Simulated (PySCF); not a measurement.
Constitutional and geometric isomers with formula CH6OSi. Gas-phase values, no solvent. One relaxed conformer stands for each flexible species; it need not be the lowest. Strings in code marks are SMILES.

The T1 excitation (TDA) from two functionals at the same geometries (r2SCAN-D4/def2-TZVP), both in PySCF: PBE-D3(BJ)/def2-TZVP and r2SCAN-D4/def2-TZVP. Excitations are Tamm–Dancoff values on a coarser integration grid. The basis has no diffuse functions, so Rydberg states are missing or too high.

```
species                            r2SCAN-D4/def2-TZVP (eV)
---------------------------------  ------------------------
`OC[SiH3]` (H–O–C–Si torsion 60°)                      6.11
`O(C)[SiH3]`                                           6.52
`O[SiH2]C` (C–Si–O–H torsion 70°)                      7.06
```

Question: What does PBE-D3(BJ)/def2-TZVP give for each?

Answer: 
- `OC[SiH3]` (H–O–C–Si torsion 60°): 5.47
- `O(C)[SiH3]`: 5.91
- `O[SiH2]C` (C–Si–O–H torsion 70°): 6.35
Over these rows, drawn at random from the members with no instability flagged (it was tested for open shells, ions and some series alone), PBE minus r2SCAN-D4: mean -0.65 eV, from -0.71 eV to -0.61 eV.
